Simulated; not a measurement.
Computed with an electronic-structure code on PBE0-D4/def2-TZVP structures; ΔE is electronic, products minus reactants. CCSD(T)/CBS adds triple-zeta CCSD(T) − MP2 to the extrapolated MP2 energy (def2 sets, frozen cores). This one scheme is used for every species. DFT in def2-TZVPP. B3LYP here is the variant with VWN-RPA as its local correlation; programs differ in this. HSE06 is defined as in plane-wave codes. Scalar relativity is left out up to krypton. One conformer a species, not always the lowest.

Consider the ligand exchange at a Zn–S bond: `C[CH2][Zn][SH]` + HCl → `C[CH2][Zn][Cl]` + H₂S.

| level | ΔE (kJ/mol) | difference from CCSD(T)/CBS |
| --- | --- | --- |
| LDA (SPW92) | -39.4 | 7.5 |
| PBE-D4 | -41.2 | 5.7 |
| r2SCAN-D4 | -46.2 | 0.7 |
| B3LYP-D4 | -47.9 | -1.0 |
| PBE-QIDH | -46.6 | 0.3 |
| BLYP | -47.3 | -0.4 |
| r2SCAN | -46.5 | 0.4 |
| B3LYP | -49.4 | -2.5 |
| r2SCAN0 | -48.3 | -1.4 |
| HSE06 | -45.4 | 1.5 |
| BHLYP | -54.0 | -7.1 |
| CAM-B3LYP | -50.8 | -3.9 |
| RPA@PBE/def2-TZVPP | -45.4 | 1.5 |
| CCSD/def2-SVP | -51.2 | -4.3 |
| HF/def2-TZVPP | -62.3 | -15.4 |
| MP2/def2-TZVPP | -44.2 | 2.7 |
| CCSD(T)/CBS | -46.9 | 0 |

Largest T1 diagnostic among the species: 0.013.

Leaving LDA and LC-ωPBE aside and taking each functional with its dispersion term where it has one, the values, not all of them listed here, spread over 11.3 kJ/mol, from BHLYP-D4 to PBE-D4. From BLYP to BHLYP (50 % exact exchange), in def2-TZVPP and without D4, ΔE moves by −6.7 kJ/mol. In def2-TZVPP, CCSD(T) changes the Hartree–Fock value by +16.5 kJ/mol (the triples alone add +2.5 kJ/mol) and MP2 by +18.1 kJ/mol.

Wall-clock times of runs on species here (2 to 10 atoms): CCSD(T)/def2-SVP single point (2 runs), 0.1 to 0.15 s each on 2 threads; PBE0-D4/def2-TZVPP single point (4 runs), 0.2 to 7.5 s each on 2 to 4 threads; LC-wPBE/def2-TZVPP single point (2 runs), 1.9 to 6 s each on 2 to 4 threads; PBE0-D4/def2-TZVP vibrational analysis (4 runs), 1.5 s to 7.7 min each on 2 to 4 threads. The processor was Arm Neoverse V2 (where recorded). Some hosts were shared with other jobs. The program was a development build.
